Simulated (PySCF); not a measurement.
**Heavy-atom effects in `[CH3][Cd][CH3]`, C2H6Cd**

Geometry:
```
atom   x (Å)   y (Å)   z (Å)
 Cd1   0.024  -0.015  -0.003
  C2   0.006  -0.033   2.112
  H3  -0.456   0.886   2.505
  H4   1.026  -0.101   2.520
  H5  -0.569  -0.891   2.495
  C6   0.026   0.015  -2.118
  H7  -1.003   0.001  -2.511
  H8   0.558  -0.856  -2.529
  H9   0.520   0.924  -2.497
```

Level of theory for the GIAO shieldings: PBE0/pcSseg-1 (x2c-TZVPall-2c with s functions decontracted on Cd), no solvent, finite nuclei, PBE0-D3(BJ)/def2-SVP geometry (PySCF 2.14 with density-fitted X2C routines).

Equivalent atoms are averaged.

Isotropic shieldings, scalar-relativistic X2C:
```
            atoms  σ (ppm)
              Cd1     3069
            C2/C6    195.2
H3/H4/H5/H7/H8/H9    31.57
```

Task: Give the shieldings of the two-component calculation and the changes.

Result: 
| atoms | place against the nearest atom past Zn | spin change | σ, full (ppm) |
| --- | --- | --- | --- |
| Cd1 | itself | +718 | 3787 |
| C2/C6 | bonded | -7.9 | 187.3 |
| H3/H4/H5/H7/H8/H9 | 2 bonds away | -0.06 | 31.51 |

Spin change: spin–orbit X2C less spin-free X2C; at a heavy nucleus it also holds the spin-dependent field terms, which shield all compounds of the element alike (a few ppm at F already). Among H and C the largest spin change is at C2/C6 (bonded): deshielded by 7.9 ppm, so its chemical shift rises against a spin-free estimate.

Task: How much does spin–orbit coupling lower the total energy, and what happens to the HOMO–LUMO gap?

Result: With screened-nuclear spin–orbit coupling the energy falls by 17.2 eV, nearly all of it in the cores of the heavy atoms; the gap goes from 6.89 to 6.83 eV.

Of two timed runs behind this (inputs of 9 atoms), the shorter took 21 s of wall time and the longer 56 s, on one thread of Intel Xeon Platinum 8488C. The hosts were shared with other jobs, which can slow a run.
